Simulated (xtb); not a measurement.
xtb input (GFN1-xTB):

```bash
xtb mol.xyz --gfn 1 --opt tight --chrg 0 --uhf 1
```
mol.xyz:
```
2

Ge    -0.00000000    -0.00000000    -0.04867710
H      0.00000000     0.00000000     1.55766720
```

Output:

```
-----------------------------------------------------------
     |                   =====================                   |
     |                           x T B                           |
     |                   =====================                   |
     |                         S. Grimme                         |
     |          Mulliken Center for Theoretical Chemistry        |
     |                    University of Bonn                     |
      -----------------------------------------------------------

   xtb is free software: you can redistribute it and/or modify it under
   the terms of the GNU Lesser General Public License as published by
   the Free Software Foundation, either version 3 of the License, or
   (at your option) any later version.

   xtb is distributed in the hope that it will be useful,
   but WITHOUT ANY WARRANTY; without even the implied warranty of
   MERCHANTABILITY or FITNESS FOR A PARTICULAR PURPOSE.  See the
   GNU Lesser General Public License for more details.

   Cite this work as:
   * C. Bannwarth, E. Caldeweyher, S. Ehlert, A. Hansen, P. Pracht,
     J. Seibert, S. Spicher, S. Grimme, WIREs Comput. Mol. Sci., 2020, 11,
     e01493. DOI: 10.1002/wcms.1493

   for GFN2-xTB:
   * C. Bannwarth, S. Ehlert and S. Grimme., J. Chem. Theory Comput., 2019,
     15, 1652-1671. DOI: 10.1021/acs.jctc.8b01176
   for GFN1-xTB:
   * S. Grimme, C. Bannwarth, P. Shushkov, J. Chem. Theory Comput., 2017,
     13, 1989-2009. DOI: 10.1021/acs.jctc.7b00118
   for GFN0-xTB:
   * P. Pracht, E. Caldeweyher, S. Ehlert, S. Grimme, ChemRxiv, 2019, preprint.
     DOI: 10.26434/chemrxiv.8326202.v1
   for GFN-FF:
   * S. Spicher and S. Grimme, Angew. Chem. Int. Ed., 2020, 59, 15665-15673.
     DOI: 10.1002/anie.202004239

   for ALPB and GBSA implicit solvation:
   * S. Ehlert, M. Stahn, S. Spicher, S. Grimme, J. Chem. Theory Comput.,
     2021, 17, 4250-4261. DOI: 10.1021/acs.jctc.1c00471

   for ddCOSMO and CPCM-X implicit solvation:
   * M. Stahn, S. Ehlert, S. Grimme, J. Phys. Chem. A,
     2023, XX, XXXX-XXXX. DOI: 10.1021/acs.jpca.3c04382

   for DFT-D4:
   * E. Caldeweyher, C. Bannwarth and S. Grimme, J. Chem. Phys., 2017,
     147, 034112. DOI: 10.1063/1.4993215
   * E. Caldeweyher, S. Ehlert, A. Hansen, H. Neugebauer, S. Spicher,
     C. Bannwarth and S. Grimme, J. Chem. Phys., 2019, 150, 154122.
     DOI: 10.1063/1.5090222
   * E. Caldeweyher, J.-M. Mewes, S. Ehlert and S. Grimme, Phys. Chem. Chem. Phys.
     2020, 22, 8499-8512. DOI: 10.1039/D0CP00502A

   for sTDA-xTB:
   * S. Grimme and C. Bannwarth, J. Chem. Phys., 2016, 145, 054103.
     DOI: 10.1063/1.4959605

   in the mass-spec context:
   * V. Asgeirsson, C. Bauer and S. Grimme, Chem. Sci., 2017, 8, 4879.
[...]
         4        0.5000           -0.3069484              -8.3525 (LUMO)
         5                         -0.1839864              -5.0065
         6                         -0.1543003              -4.1987
         7                         -0.1543003              -4.1987
         8                         -0.1543003              -4.1987
       ...                                ...                  ...
        11                          0.3289986               8.9525
      -------------------------------------------------------------
                  HL-Gap            0.0000000 Eh            0.0000 eV
             Fermi-level           -0.3328880 Eh           -9.0583 eV

 SCC (total)                   0 d,  0 h,  0 min,  0.000 sec
 SCC setup                      ...        0 min,  0.000 sec (  7.418%)
 Dispersion                     ...        0 min,  0.000 sec (  1.274%)
 classical contributions        ...        0 min,  0.000 sec (  0.367%)
 integral evaluation            ...        0 min,  0.000 sec ( 40.158%)
 iterations                     ...        0 min,  0.000 sec ( 18.850%)
 molecular gradient             ...        0 min,  0.000 sec ( 22.405%)
 printout                       ...        0 min,  0.000 sec (  8.295%)

         :::::::::::::::::::::::::::::::::::::::::::::::::::::
         ::                     SUMMARY                     ::
         :::::::::::::::::::::::::::::::::::::::::::::::::::::
         :: total energy              -2.103561235435 Eh    ::
         :: gradient norm              0.000000166884 Eh/a0 ::
         :: HOMO-LUMO gap              0.000000000000 eV    ::
         ::.................................................::
         :: SCC energy                -2.108952973623 Eh    ::
         :: -> electrostatic           0.004242967142 Eh    ::
         :: repulsion energy           0.005543131715 Eh    ::
         :: dispersion energy         -0.000151393527 Eh    ::
         :: halogen bond corr.         0.000000000000 Eh    ::
         :: add. restraining           0.000000000000 Eh    ::
         :: total charge               0.000000000000 e     ::
         :::::::::::::::::::::::::::::::::::::::::::::::::::::

           -------------------------------------------------
          |                Property Printout                |
           -------------------------------------------------

    * Orbital Energies and Occupations

         #    Occupation            Energy/Eh            Energy/eV
      -------------------------------------------------------------
         1        2.0000           -0.5511355             -14.9972
         2        2.0000           -0.4107067             -11.1759
         3        0.5000           -0.3069484              -8.3525 (HOMO)
         4        0.5000           -0.3069484              -8.3525 (LUMO)
         5                         -0.1839864              -5.0065
         6                         -0.1543003              -4.1987
         7                         -0.1543003              -4.1987
         8                         -0.1543003              -4.1987
         9                         -0.1543003              -4.1987
        10                         -0.0500992              -1.3633
        11                          0.3289986               8.9525
      -------------------------------------------------------------
                  HL-Gap            0.0000000 Eh            0.0000 eV
             Fermi-level           -0.3328880 Eh           -9.0583 eV

  Mulliken/CM5 charges         n(s)   n(p)   n(d)
     1Ge    0.10352  0.04454   1.853  2.009  0.035
     2H    -0.10352 -0.04454   1.104  0.000  0.000

Wiberg/Mayer (AO) data.
largest (>0.10) Wiberg bond orders for each atom

 ---------------------------------------------------------------------------
     #   Z sym  total        # sym  WBO       # sym  WBO       # sym  WBO
 ---------------------------------------------------------------------------
     1  32 Ge   1.009 --     2 H    1.009
     2   1 H    1.009 --     1 Ge   1.009
 ---------------------------------------------------------------------------

Topologies differ in total number of bonds
Writing topology from bond orders to xtbtopo.mol

 dipole moment from electron density (au)
     X       Y       Z
  -0.0000  -0.0000   0.0197  total (Debye):    0.050

           -------------------------------------------------
          |                Geometry Summary                 |
           -------------------------------------------------

      molecular mass/u    :       73.6354909
   center of mass at/Å    :        0.0000000       0.0000000       0.0077332
  moments of inertia/u·Å² :        0.0000000E+00   0.2344142E+01   0.2344142E+01
rotational constants/cm⁻¹ :             Infinity   0.7191386E+01   0.7191386E+01

 * 1 selected distances

     #   Z          #   Z                                           value/Å
     0   0          0   0                                         0.0000000 (max)

 * 0 distinct bonds (by element types)

   Z      Z             #   av. dist./Å        max./Å        min./Å

optimized geometry written to: xtbopt.xyz

           -------------------------------------------------
          | TOTAL ENERGY               -2.103561235435 Eh   |
          | GRADIENT NORM               0.000000166884 Eh/α |
          | HOMO-LUMO GAP               0.000000000000 eV   |
           -------------------------------------------------

------------------------------------------------------------------------
------------------------------------------------------------------------
Note: The following floating-point exceptions are signalling: IEEE_DIVIDE_BY_ZERO IEEE_DENORMAL
normal termination of xtb
 total:
 SCF:
 ANC optimizer:
```
